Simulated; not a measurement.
Nudged elastic band run: C2H4MgSi

Input file:

```yaml
crystal:
  periodic: [false, false, false]
  atoms:
    - { symbol: C, position_ang: [-0.703116, 2.049749, -0.38048] }
    - { symbol: Si, position_ang: [0.323862, 0.72699, -0.142729] }
    - { symbol: C, position_ang: [1.074687, -0.75658, 0.133896] }
    - { symbol: Mg, position_ang: [-0.002781, -2.458156, 0.466658] }
    - { symbol: H, position_ang: [-1.005699, 2.359825, -1.382821] }
    - { symbol: H, position_ang: [-0.975095, 2.709299, 0.446024] }
    - { symbol: H, position_ang: [2.172509, -0.763049, 0.119475] }
    - { symbol: H, position_ang: [-0.884357, -3.868068, 0.739977] }
basis:
  gaussian: { orbitals: def2-SVP }
hamiltonian:
  xc: cam_b3lyp
  dispersion: d4
neb:
  order_check: false
  images: 5
  f_tol: 0.03
  max_iterations: 60
  final_atoms:
    - { symbol: C, position_ang: [-0.35905058, 1.21899419, -0.22656483] }
    - { symbol: Si, position_ang: [1.39305497, 0.69046957, -0.14744985] }
    - { symbol: C, position_ang: [0.04337886, -0.30694998, 0.05580951] }
    - { symbol: Mg, position_ang: [-0.79065915, -2.12291152, 0.40923607] }
    - { symbol: H, position_ang: [-0.84054875, 1.76764762, 0.59636254] }
    - { symbol: H, position_ang: [-0.85869133, 1.43433201, -1.1825635] }
    - { symbol: H, position_ang: [2.83816198, 0.9776783, -0.21189183] }
    - { symbol: H, position_ang: [-1.42563599, -3.65925019, 0.70706189] }
  initial_path:
    images:
      - { positions_ang: [[-0.703116, 2.049749, -0.38048], [0.323862, 0.72699, -0.142729], [1.074687, -0.75658, 0.133896], [-0.002781, -2.458156, 0.466658], [-1.005699, 2.359825, -1.382821], [-0.975095, 2.709299, 0.446024], [2.172509, -0.763049, 0.119475], [-0.884357, -3.868068, 0.739977]] }
      - { positions_ang: [[-0.653401, 1.91528903, -0.42469241], [0.36423948, 0.58404607, -0.06824608], [1.2166936, -0.8239111, 0.33759135], [0.00498987, -2.44958144, 0.46655227], [-1.20337241, 2.04650114, -1.16449412], [-0.79474567, 2.67612846, 0.28869309], [2.16437649, -0.38919356, 0.02898989], [-1.09877035, -3.5592686, 0.535606]] }
      - { positions_ang: [[-0.60368601, 1.78082907, -0.46890481], [0.40461696, 0.44110214, 0.00623685], [1.3587002, -0.8912422, 0.54128671], [0.01276074, -2.44100688, 0.46644653], [-1.40104582, 1.73317729, -0.94616723], [-0.61439634, 2.64295791, 0.13136219], [2.15624398, -0.01533812, -0.06149522], [-1.31318371, -3.25046921, 0.33123499]] }
      - { positions_ang: [[-0.55397101, 1.6463691, -0.51311722], [0.44499443, 0.29815821, 0.08071977], [1.5007068, -0.9585733, 0.74498206], [0.02053161, -2.43243232, 0.4663408], [-1.59871923, 1.41985343, -0.72784035], [-0.43404702, 2.60978737, -0.02596872], [2.14811147, 0.35851732, -0.15198033], [-1.52759706, -2.94166981, 0.12686399]] }
      - { positions_ang: [[-0.48899753, 1.5039108, -0.41759976], [0.76101461, 0.42892866, 0.00466323], [1.01493082, -0.74136553, 0.51525788], [-0.24986531, -2.32925872, 0.44730589], [-1.34599573, 1.53578483, -0.28643938], [-0.57559512, 2.21796892, -0.41150031], [2.37812831, 0.56490431, -0.17195083], [-1.49361004, -3.18086327, 0.32026329]] }
      - { positions_ang: [[-0.42402406, 1.3614525, -0.32208229], [1.07703479, 0.55969911, -0.07139331], [0.52915484, -0.52415775, 0.2855337], [-0.52026223, -2.22608512, 0.42827098], [-1.09327224, 1.65171623, 0.15496158], [-0.71714323, 1.82615046, -0.79703191], [2.60814514, 0.7712913, -0.19192133], [-1.45962302, -3.42005673, 0.51366259]] }
      - { positions_ang: [[-0.35905058, 1.21899419, -0.22656483], [1.39305497, 0.69046957, -0.14744985], [0.04337886, -0.30694998, 0.05580951], [-0.79065915, -2.12291152, 0.40923607], [-0.84054875, 1.76764762, 0.59636254], [-0.85869133, 1.43433201, -1.1825635], [2.83816198, 0.9776783, -0.21189183], [-1.42563599, -3.65925019, 0.70706189]] }
```

Launched with:

```bash
$ dft run input.yaml --threads 2 --pin off --max-ram 3072MiB --backend cpu --events-out ev --progress --plain --runs-dir out
```

Output, in part (warnings, iteration lines):

```
NEB end point (image 0): max|allowed force component| = 1.288e-2 eV/Å (the criterion of neb.relax_end_points is 1.000e-2)
NEB end point (image 6): max|allowed force component| = 9.173e-3 eV/Å (the criterion of neb.relax_end_points is 1.000e-2)
NEB iter   1: max|band force component| = 4.341e1 eV/Å  barrier→ = 17.7169 eV  barrier← = 17.0006 eV  Δτ_max = 0.1994 Å  (209 SCF iters)
NEB iter   2: max|band force component| = 1.502e1 eV/Å  barrier→ = 7.2514 eV  barrier← = 6.5352 eV  Δτ_max = 0.1986 Å  (191 SCF iters)
NEB iter   3: max|band force component| = 6.315e0 eV/Å  barrier→ = 4.2795 eV  barrier← = 3.5632 eV  Δτ_max = 0.2000 Å  (189 SCF iters)
NEB iter   4: max|band force component| = 1.843e0 eV/Å  barrier→ = 3.5124 eV  barrier← = 2.7961 eV  Δτ_max = 0.1908 Å  (190 SCF iters)
NEB iter   5: max|band force component| = 1.924e0 eV/Å  barrier→ = 3.6642 eV  barrier← = 2.9479 eV  Δτ_max = 0.1014 Å  (200 SCF iters)
NEB iter   6: max|band force component| = 1.593e0 eV/Å  barrier→ = 3.4729 eV  barrier← = 2.7567 eV  Δτ_max = 0.1021 Å  (189 SCF iters)
NEB iter   7: max|band force component| = 9.049e-1 eV/Å  barrier→ = 3.2658 eV  barrier← = 2.5495 eV  Δτ_max = 0.2000 Å  (193 SCF iters)
NEB iter   8: max|band force component| = 1.119e0 eV/Å  barrier→ = 3.0562 eV  barrier← = 2.3399 eV  Δτ_max = 0.0997 Å  (200 SCF iters)
NEB iter   9: max|band force component| = 9.169e-1 eV/Å  barrier→ = 2.9222 eV  barrier← = 2.2059 eV  Δτ_max = 0.1008 Å  (198 SCF iters)
NEB iter  10: max|band force component| = 7.691e-1 eV/Å  barrier→ = 2.8265 eV  barrier← = 2.1102 eV  Δτ_max = 0.0997 Å  (193 SCF iters)
NEB iter  11: max|band force component| = 5.277e-1 eV/Å  barrier→ = 2.7212 eV  barrier← = 2.0049 eV  CI = image 3  Δτ_max = 0.2000 Å  (194 SCF iters)
NEB iter  12: max|band force component| = 7.040e-1 eV/Å  barrier→ = 2.6879 eV  barrier← = 1.9716 eV  CI = image 3  Δτ_max = 0.1001 Å  (193 SCF iters)
NEB iter  13: max|band force component| = 4.654e-1 eV/Å  barrier→ = 2.7291 eV  barrier← = 2.0128 eV  CI = image 3  Δτ_max = 0.1999 Å  (196 SCF iters)
NEB iter  14: max|band force component| = 5.609e-1 eV/Å  barrier→ = 2.7686 eV  barrier← = 2.0523 eV  CI = image 3  Δτ_max = 0.1994 Å  (192 SCF iters)
NEB iter  15: max|band force component| = 5.913e-1 eV/Å  barrier→ = 2.7600 eV  barrier← = 2.0437 eV  CI = image 3  Δτ_max = 0.1985 Å  (193 SCF iters)
NEB iter  16: max|band force component| = 6.425e-1 eV/Å  barrier→ = 2.7238 eV  barrier← = 2.0075 eV  CI = image 3  Δτ_max = 0.0997 Å  (193 SCF iters)
NEB iter  17: max|band force component| = 5.540e-1 eV/Å  barrier→ = 2.7085 eV  barrier← = 1.9922 eV  CI = image 3  Δτ_max = 0.1982 Å  (192 SCF iters)
NEB iter  18: max|band force component| = 4.230e-1 eV/Å  barrier→ = 2.6721 eV  barrier← = 1.9558 eV  CI = image 3  Δτ_max = 0.1963 Å  (195 SCF iters)
NEB iter  19: max|band force component| = 2.834e-1 eV/Å  barrier→ = 2.6395 eV  barrier← = 1.9232 eV  CI = image 3  Δτ_max = 0.2000 Å  (198 SCF iters)
NEB iter  20: max|band force component| = 1.870e-1 eV/Å  barrier→ = 2.6141 eV  barrier← = 1.8978 eV  CI = image 3  Δτ_max = 0.2000 Å  (200 SCF iters)
NEB iter  21: max|band force component| = 5.518e-1 eV/Å  barrier→ = 2.5995 eV  barrier← = 1.8832 eV  CI = image 3  Δτ_max = 0.1013 Å  (218 SCF iters)
NEB iter  22: max|band force component| = 2.261e-1 eV/Å  barrier→ = 2.5936 eV  barrier← = 1.8774 eV  CI = image 3  Δτ_max = 0.1916 Å  (218 SCF iters)
NEB iter  23: max|band force component| = 1.267e0 eV/Å  barrier→ = 2.5884 eV  barrier← = 1.8721 eV  CI = image 3  Δτ_max = 0.1031 Å  (219 SCF iters)
NEB iter  24: max|band force component| = 3.692e-1 eV/Å  barrier→ = 2.5818 eV  barrier← = 1.8655 eV  CI = image 3  Δτ_max = 0.1384 Å  (198 SCF iters)
NEB iter  25: max|band force component| = 2.147e-1 eV/Å  barrier→ = 2.5793 eV  barrier← = 1.8630 eV  CI = image 3  Δτ_max = 0.1892 Å  (208 SCF iters)
NEB iter  26: max|band force component| = 4.147e0 eV/Å  barrier→ = 2.5815 eV  barrier← = 1.8652 eV  CI = image 3  Δτ_max = 0.0947 Å  (212 SCF iters)
NEB iter  27: max|band force component| = 1.517e0 eV/Å  barrier→ = 2.5819 eV  barrier← = 1.8656 eV  CI = image 3  Δτ_max = 0.1250 Å  (213 SCF iters)
NEB iter  28: max|band force component| = 4.383e-1 eV/Å  barrier→ = 2.5808 eV  barrier← = 1.8646 eV  CI = image 3  Δτ_max = 0.1758 Å  (213 SCF iters)
NEB iter  29: max|band force component| = 1.437e0 eV/Å  barrier→ = 2.5797 eV  barrier← = 1.8634 eV  CI = image 3  Δτ_max = 0.0970 Å  (210 SCF iters)
NEB iter  30: max|band force component| = 1.886e-1 eV/Å  barrier→ = 2.5795 eV  barrier← = 1.8632 eV  CI = image 3  Δτ_max = 0.1884 Å  (212 SCF iters)
NEB iter  31: max|band force component| = 9.898e-1 eV/Å  barrier→ = 2.5793 eV  barrier← = 1.8630 eV  CI = image 3  Δτ_max = 0.0955 Å  (206 SCF iters)
NEB iter  32: max|band force component| = 3.445e-1 eV/Å  barrier→ = 2.5792 eV  barrier← = 1.8630 eV  CI = image 3  Δτ_max = 0.1974 Å  (208 SCF iters)
NEB iter  33: max|band force component| = 2.203e0 eV/Å  barrier→ = 2.5795 eV  barrier← = 1.8632 eV  CI = image 3  Δτ_max = 0.0924 Å  (197 SCF iters)
NEB iter  34: max|band force component| = 5.834e-1 eV/Å  barrier→ = 2.5796 eV  barrier← = 1.8633 eV  CI = image 3  Δτ_max = 0.1810 Å  (244 SCF iters)
NEB iter  35: max|band force component| = 2.328e-1 eV/Å  barrier→ = 2.5793 eV  barrier← = 1.8630 eV  CI = image 3  Δτ_max = 0.1760 Å  (188 SCF iters)
NEB iter  36: max|band force component| = 1.601e0 eV/Å  barrier→ = 2.5791 eV  barrier← = 1.8628 eV  CI = image 3  Δτ_max = 0.0971 Å  (192 SCF iters)
NEB iter  37: max|band force component| = 4.021e-1 eV/Å  barrier→ = 2.5790 eV  barrier← = 1.8627 eV  CI = image 3  Δτ_max = 0.0976 Å  (206 SCF iters)
NEB iter  38: max|band force component| = 1.655e-1 eV/Å  barrier→ = 2.5790 eV  barrier← = 1.8627 eV  CI = image 3  Δτ_max = 0.1790 Å  (202 SCF iters)
NEB iter  39: max|band force component| = 2.563e0 eV/Å  barrier→ = 2.5790 eV  barrier← = 1.8627 eV  CI = image 3  Δτ_max = 0.0969 Å  (175 SCF iters)
NEB iter  40: max|band force component| = 4.456e-1 eV/Å  barrier→ = 2.5790 eV  barrier← = 1.8627 eV  CI = image 3  Δτ_max = 0.1068 Å  (179 SCF iters)
NEB iter  41: max|band force component| = 4.265e-1 eV/Å  barrier→ = 2.5790 eV  barrier← = 1.8627 eV  CI = image 3  Δτ_max = 0.1702 Å  (176 SCF iters)
NEB iter  42: max|band force component| = 1.131e0 eV/Å  barrier→ = 2.5790 eV  barrier← = 1.8627 eV  CI = image 3  Δτ_max = 0.0918 Å  (165 SCF iters)
NEB iter  43: max|band force component| = 5.143e-1 eV/Å  barrier→ = 2.5790 eV  barrier← = 1.8627 eV  CI = image 3  Δτ_max = 0.0874 Å  (170 SCF iters)
NEB iter  44: max|band force component| = 2.080e-1 eV/Å  barrier→ = 2.5790 eV  barrier← = 1.8627 eV  CI = image 3  Δτ_max = 0.1696 Å  (207 SCF iters)
NEB iter  45: max|band force component| = 1.419e0 eV/Å  barrier→ = 2.5790 eV  barrier← = 1.8627 eV  CI = image 3  Δτ_max = 0.0892 Å  (169 SCF iters)
NEB iter  46: max|band force component| = 2.146e-1 eV/Å  barrier→ = 2.5790 eV  barrier← = 1.8627 eV  CI = image 3  Δτ_max = 0.1679 Å  (159 SCF iters)
NEB iter  47: max|band force component| = 6.698e-1 eV/Å  barrier→ = 2.5790 eV  barrier← = 1.8627 eV  CI = image 3  Δτ_max = 0.0881 Å  (159 SCF iters)
NEB iter  48: max|band force component| = 1.540e-1 eV/Å  barrier→ = 2.5790 eV  barrier← = 1.8627 eV  CI = image 3  Δτ_max = 0.1585 Å  (154 SCF iters)
NEB iter  49: max|band force component| = 6.404e-1 eV/Å  barrier→ = 2.5790 eV  barrier← = 1.8627 eV  CI = image 3  Δτ_max = 0.0778 Å  (157 SCF iters)
NEB iter  50: max|band force component| = 9.887e-2 eV/Å  barrier→ = 2.5790 eV  barrier← = 1.8627 eV  CI = image 3  Δτ_max = 0.1693 Å  (158 SCF iters)
NEB iter  51: max|band force component| = 9.931e-1 eV/Å  barrier→ = 2.5790 eV  barrier← = 1.8627 eV  CI = image 3  Δτ_max = 0.0777 Å  (147 SCF iters)
NEB iter  52: max|band force component| = 2.420e-1 eV/Å  barrier→ = 2.5790 eV  barrier← = 1.8627 eV  CI = image 3  Δτ_max = 0.1514 Å  (192 SCF iters)
NEB iter  53: max|band force component| = 1.788e-1 eV/Å  barrier→ = 2.5790 eV  barrier← = 1.8627 eV  CI = image 3  Δτ_max = 0.1202 Å  (180 SCF iters)
NEB iter  54: max|band force component| = 1.088e0 eV/Å  barrier→ = 2.5790 eV  barrier← = 1.8627 eV  CI = image 3  Δτ_max = 0.0631 Å  (182 SCF iters)
NEB iter  55: max|band force component| = 2.948e-1 eV/Å  barrier→ = 2.5790 eV  barrier← = 1.8627 eV  CI = image 3  Δτ_max = 0.1055 Å  (145 SCF iters)
NEB iter  56: max|band force component| = 3.243e-1 eV/Å  barrier→ = 2.5790 eV  barrier← = 1.8627 eV  CI = image 3  Δτ_max = 0.0546 Å  (154 SCF iters)
NEB iter  57: max|band force component| = 8.719e-1 eV/Å  barrier→ = 2.5790 eV  barrier← = 1.8627 eV  CI = image 3  Δτ_max = 0.0259 Å  (143 SCF iters)
NEB iter  58: max|band force component| = 3.585e-1 eV/Å  barrier→ = 2.5790 eV  barrier← = 1.8627 eV  CI = image 3  Δτ_max = 0.0495 Å  (139 SCF iters)
NEB iter  59: max|band force component| = 7.020e-2 eV/Å  barrier→ = 2.5790 eV  barrier← = 1.8627 eV  CI = image 3  Δτ_max = 0.0530 Å  (173 SCF iters)
NEB iter  60: max|band force component| = 3.829e-1 eV/Å  barrier→ = 2.5790 eV  barrier← = 1.8627 eV  CI = image 3  Δτ_max = 0.0271 Å  (136 SCF iters)
Error: NEB band did not converge after 60 iterations: max|band force component| = 3.83e-1 eV/Å (threshold 3.0e-2); raise `neb.max_iterations` in a new run, which can start from the last band evaluated (`neb.initial_path`, with `crystal.atoms` and `neb.final_atoms` set to its first and last images), …
```

It did not converge within its limit. The band didn't meet its force threshold, so its energies are provisional: the largest band force was still 0.38 eV/Å, and over the last iterations the top stayed at 2.58 eV. Neighbouring images lie up to 1.8 Å apart, so the band is torn or far too coarse. The orbitals stay closed-shell, which can raise the energy where a bond breaks towards radicals; this wasn't checked here.

Final band (atoms are numbered from 1 in the order of the input):

| image | path coordinate (Å) | energy (eV) | C3–H7 (Å) | C1–C3 (Å) | Si2–H7 (Å) |
| --- | --- | --- | --- | --- | --- |
| 0 | 0.00 | 0.00 | 1.10 | 3.36 | 2.39 |
| 1 | 1.20 | 0.10 | 1.10 | 3.37 | 2.27 |
| 2 | 2.40 | 0.92 | 1.17 | 3.35 | 1.92 |
| 3 | 3.60 | 2.58 | 2.36 | 3.28 | 1.50 |
| 4 | 5.35 | 2.25 | 2.88 | 2.89 | 1.49 |
| 5 | 7.10 | 2.19 | 2.89 | 2.76 | 1.48 |
| 6 | 8.85 | 0.72 | 3.09 | 1.60 | 1.47 |

The run took 8.2 min on 2 threads of Intel(R) Xeon(R) Platinum 8488C (Sapphire Rapids), on a shared host, peak memory 0.22 GiB.
